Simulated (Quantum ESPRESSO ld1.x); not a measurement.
Values are calculated unless marked as measured or tabulated.
Problem. These are the eigenvalues of the occupied orbitals of an atom or ion with whole-number occupations (eV). Code: ld1.x of Quantum ESPRESSO 7.5. Model: Dirac Kohn-Sham, relativistic LDA (MacDonald-Vosko exchange, VWN5 correlation), spin-unpolarised, spherical densities, point nucleus.

| orbital | eigenvalue |
|---|---|
| 1s1/2 | -118021 |
| 2s1/2 | -22171.6 |
| 2p1/2 | -21388.9 |
| 2p3/2 | -17411.2 |
| 3s1/2 | -5638.78 |
| 3p1/2 | -5283.62 |
| 3p3/2 | -4363.14 |
| 3d3/2 | -3805.11 |
| 3d5/2 | -3618.34 |
| 4s1/2 | -1463.52 |
| 4p1/2 | -1303.01 |
| 4p3/2 | -1061.26 |
| 4d3/2 | -806.523 |
| 4d5/2 | -761.965 |
| 4f5/2 | -425.314 |
| 4f7/2 | -413.537 |
| 5s1/2 | -345.873 |
| 5p1/2 | -282.886 |
| 5p3/2 | -224.458 |
| 5d3/2 | -132.390 |
| 5d5/2 | -123.656 |
| 6s1/2 | -72.6350 |
| 6p1/2 | -54.1489 |
| 6p3/2 | -44.2879 |
| 5f5/2 | -27.8272 |
| 5f7/2 | -26.8164 |

Which element is it, and in what charge state? The configuration may be excited. Open shells, if any, are shared by 2j + 1.

Solution. Z = 93, neptunium, charge +3: Np3+ in [Rn] 5f4. The list shows which subshells hold electrons but not how many an open one holds; the 1s level, -4337.2 hartree, gives Z - s = 93.1 by -(Z - s)^2/2, which with screening and relativity narrows Z to a few neighbours, and the depths of the outer levels then fix element, charge and occupations together.

The run behind this took 1.4 s of wall time on one thread (processor not recorded).
